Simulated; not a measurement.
Coulomb parameter of the 6d shell of the hassium ion Hs2+ in the model configuration [Rn] 5f14 6d4.5 7s1.5, as a second difference U = [E(n + 0.5) + E(n - 0.5) - 2 E(n)] / (0.5)^2 with all orbitals relaxed. "Bare": the charge of the atom changes with n. "Screened": the 7s shell takes up the change at fixed total charge, which measures U(6d,6d) + U(7s,7s) - 2 U(6d,7s). Method: scalar-relativistic Kohn-Sham, BLYP, spin-unpolarised, spherical densities, finite nucleus; Fermi nuclear charge, rms radius 5.97 fm (estimated from 0.836 A^(1/3) + 0.57 fm); computed with a radial shooting solver on a logarithmic mesh with Libxc functionals.

case                   configuration  E - E(n) (eV)
start          [Rn] 5f14 6d4.5 7s1.5          0.000
bare +0.5        [Rn] 5f14 6d5 7s1.5        -10.461
bare -0.5        [Rn] 5f14 6d4 7s1.5         13.119
screened +0.5      [Rn] 5f14 6d5 7s1          0.375
screened -0.5      [Rn] 5f14 6d4 7s2         -0.251

U(bare) = 10.630 eV, U(screened by 7s) = 0.496 eV, against the Slater integral F0(6d,6d) = 13.093 eV with frozen orbitals.

Timing: 5 timed runs behind this needed 0.18 to 0.2 s of wall time each (median 0.19 s), on one thread (processor not recorded).
